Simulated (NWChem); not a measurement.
```
                  SMILES  formula       geometry optimised at
-  ---------------------  -------  --------------------------
A        [AlH]([F])[CH3]   CH4AlF               PBE0/def2-SVP
B  [F][Hf]([F])([F])[Cl]   HfClF3         PBE-D3(BJ)/def2-SVP
C      [CH3][Al]([F])[I]  CH3AlFI               PBE0/def2-SVP
D         FC(F)[SiH](F)F  CH2F4Si  B3LYP/6-31G* (spherical d)
```

**Question.** Rank by vertical ionisation energy (ΔSCF), lowest first, as NWChem gives it at PBE/def2-SVP; def2 core potentials past Kr. Flexible species stand in one conformer each, which need not be the lowest.

**Answer.** C (9.81 eV), A (10.32 eV), D (10.90 eV), B (12.19 eV)
